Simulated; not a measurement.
Values are calculated unless marked as measured or tabulated.
Ra12+, configuration [Kr] 4d10 4f14 5s1.5 5p6 5d8 6s0.5 (fractional occupations, a model configuration).

Code: a radial shooting solver on a logarithmic mesh with Libxc functionals. Model: Dirac Kohn-Sham, HCTH/407, spin-unpolarised, spherical densities, finite nucleus; open shells are shared between the two j in proportion to 2j + 1; Fermi nuclear charge, rms radius 5.7211 fm.

Energy parts (eV):
part                       energy
total                  -680475.50
kinetic                 814135.78
electron-nucleus      -1724489.56
Hartree                 242067.06
exchange-correlation    -12188.77

Orbitals (lengths in bohr, moments of r in powers of bohr; r(max) is where P^2 peaks):
| orbital | occ. | eigenvalue (eV) | r(max) | <r^2> | <r> |
|---|---|---|---|---|---|
| 1s1/2 | 2 | -104077.9 | 0.008789 | 0.0002967 | 0.01457 |
| 2s1/2 | 2 | -19285.89 | 0.05191 | 0.004400 | 0.06047 |
| 2p1/2 | 2 | -18596.61 | 0.03743 | 0.003055 | 0.04921 |
| 2p3/2 | 4 | -15521.88 | 0.04585 | 0.004225 | 0.05889 |
| 3s1/2 | 2 | -4934.080 | 0.1462 | 0.02843 | 0.1572 |
| 3p1/2 | 2 | -4617.275 | 0.1356 | 0.02563 | 0.1480 |
| 3p3/2 | 4 | -3916.774 | 0.1525 | 0.03181 | 0.1655 |
| 3d3/2 | 4 | -3400.719 | 0.1176 | 0.02400 | 0.1430 |
| 3d5/2 | 6 | -3255.126 | 0.1221 | 0.02566 | 0.1482 |
| 4s1/2 | 2 | -1357.883 | 0.3263 | 0.1332 | 0.3433 |
| 4p1/2 | 2 | -1216.341 | 0.3226 | 0.1335 | 0.3423 |
| 4p3/2 | 4 | -1037.270 | 0.3558 | 0.1621 | 0.3777 |
| 4d3/2 | 4 | -807.6320 | 0.3443 | 0.1634 | 0.3765 |
| 4d5/2 | 6 | -774.2175 | 0.3541 | 0.1727 | 0.3873 |
| 4f5/2 | 6 | -472.9679 | 0.3046 | 0.1715 | 0.3818 |
| 4f7/2 | 8 | -464.5920 | 0.3089 | 0.1763 | 0.3873 |
| 5s1/2 | 1.5 | -429.0815 | 0.6846 | 0.5792 | 0.7203 |
| 5p1/2 | 2 | -375.1786 | 0.7067 | 0.6306 | 0.7502 |
| 5p3/2 | 4 | -333.3491 | 0.7752 | 0.7548 | 0.8215 |
| 5d3/2 | 3.2 | -252.1850 | 0.8406 | 0.9317 | 0.9094 |
| 5d5/2 | 4.8 | -245.5534 | 0.8620 | 0.9772 | 0.9316 |
| 6s1/2 | 0.5 | -188.4567 | 1.361 | 2.173 | 1.400 |

The highest occupied level is 6s1/2 at -188.46 eV. The electron density at the nucleus is 4.427e+06 e/bohr^3.

Timing: the run behind this took 0.23 s (wall time) on one thread (processor not recorded).
